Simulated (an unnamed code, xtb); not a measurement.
Molecule: arsine, AsH$_{3}$ (charge 0, singlet). SMILES: [AsH3]

Atoms: As1, H2, H3, H4. Bonds: As1-H2, As1-H3, As1-H4.

Optimised bond lengths (Å) and angles (degrees) at several levels: GFN-FF with xtb; GFN1-xTB with xtb; GFN2-xTB with xtb; PBE/def2-TZVP with the unnamed code; r2SCAN/def2-TZVP with the unnamed code; B3LYP-D3(BJ)/def2-TZVP with the unnamed code; MP2/def2-TZVP with the unnamed code.

```json
[
 {"coordinate": "As1-H2", "GFN-FF": "1.495", "GFN1-xTB": "1.488", "GFN2-xTB": "1.496", "PBE/def2-TZVP": "1.536", "r2SCAN/def2-TZVP": "1.520", "B3LYP-D3(BJ)/def2-TZVP": "1.525", "MP2/def2-TZVP": "1.517"},
 {"coordinate": "H2-As1-H3", "GFN-FF": "80.0", "GFN1-xTB": "90.6", "GFN2-xTB": "89.3", "PBE/def2-TZVP": "91.1", "r2SCAN/def2-TZVP": "91.6", "B3LYP-D3(BJ)/def2-TZVP": "92.0", "MP2/def2-TZVP": "92.7"}
]
```
